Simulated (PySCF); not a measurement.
## CH6AlFGeO3

CH6AlFGeO3 is a molecule drawn to mimic a surface site (built as: Ge site whose three back bonds go to CH3, F, OAl(OH)2; end group H), neutral, singlet. The structure, one conformer, was relaxed in the gas phase by PBE0-D3(BJ)/def2-SVP. No frequency run checks that it is a minimum.

SMILES: [CH3][GeH]([F])[O][Al]([OH])[OH]

| atom | x (Å) | y (Å) | z (Å) |
| --- | --- | --- | --- |
| Ge1 | -0.990 | 0.515 | -0.506 |
| C2 | -0.934 | -0.414 | -2.192 |
| F3 | -1.781 | -0.559 | 0.649 |
| O4 | 0.619 | 0.729 | 0.147 |
| Al5 | 1.322 | 0.108 | 1.584 |
| O6 | 0.389 | -0.883 | 2.590 |
| O7 | 2.924 | 0.470 | 1.981 |
| H8 | -1.773 | 1.833 | -0.438 |
| H9 | -1.950 | -0.612 | -2.560 |
| H10 | -0.394 | 0.192 | -2.934 |
| H11 | -0.406 | -1.369 | -2.061 |
| H12 | -0.512 | -1.056 | 2.293 |
| H13 | 3.497 | 1.028 | 1.453 |

Shieldings: GIAO PBE0/pcSseg-1. Shifts are against computed references at the same level: C TMS (σ 184.4 ppm), H TMS (σ 31.27 ppm). Core levels by delta-SCF with SCAN, pcX-2 on the ionised atom and pcseg-1 elsewhere, spin-free X2C (2p3/2 is the spin-free 2p value less a third of a first-order spin-orbit splitting); from the vacuum level, for chosen atoms.

Problem. Give the shieldings and core levels atom by atom.

Solution. 
```csv
atoms,bonded to,σ (ppm),δ (ppm),core level (eV)
Ge1,1 C + 1 F + 1 O + 1 H,1255.1,-,-
C2,1 Ge + 3 H,181.6,2.8,1s 291.02
F3,1 Ge,351.3,-,1s 691.36
O4,1 Al + 1 Ge,258.0,-,1s 537.36
Al5,3 O,468.4,-,2p3/2 80.82
O6,1 Al + 1 H,309.3,-,1s 537.73
O7,1 Al + 1 H,331.8,-,-
H8,1 Ge,25.48,5.78,-
H9 H10 H11,1 C,30.63,0.64,-
H12,1 O,29.38,1.89,-
H13,1 O,30.03,1.24,-
```

Values are those of this one static structure, with the three H of a rotating XH3 group averaged; atoms that internal rotation interchanges would show their mean in an NMR spectrum.

Problem. Which of O4, O6 holds its core electrons tightest, and by how much against the loosest?

Solution. O6 (bonded to 1 Al + 1 H), by 0.37 eV over O4 (bonded to 1 Al + 1 Ge).

Problem. By CAM-B3LYP/def2-SVPD (TDDFT singlets, Tamm-Dancoff triplets, ionisation by delta-SCF), where does absorption start, and what does vertical ionisation take?

Solution. The first singlet with intensity lies at 7.37 eV (f 0.042); what lies below it is dark. The lowest singlet lies at 6.97 eV (f 0.000), the strongest of the first 6 at 7.82 eV (f 0.150), the lowest triplet at 6.68 eV; vertical ionisation takes 11.06 eV.

Shieldings and excitations lack spin-orbit coupling, which matters at and next to atoms heavier than Zn.

Timing: 3 timed runs behind this (inputs of 13 atoms) took 33 s to 6.5 min of wall time each, on one thread of Arm Neoverse V2. Among them: PBE0/pcSseg-1 NMR shielding, 33 s; TDDFT CAM-B3LYP/def2-SVPD, 6.5 min. This isn't a like-for-like benchmark. The hosts were shared with other jobs.
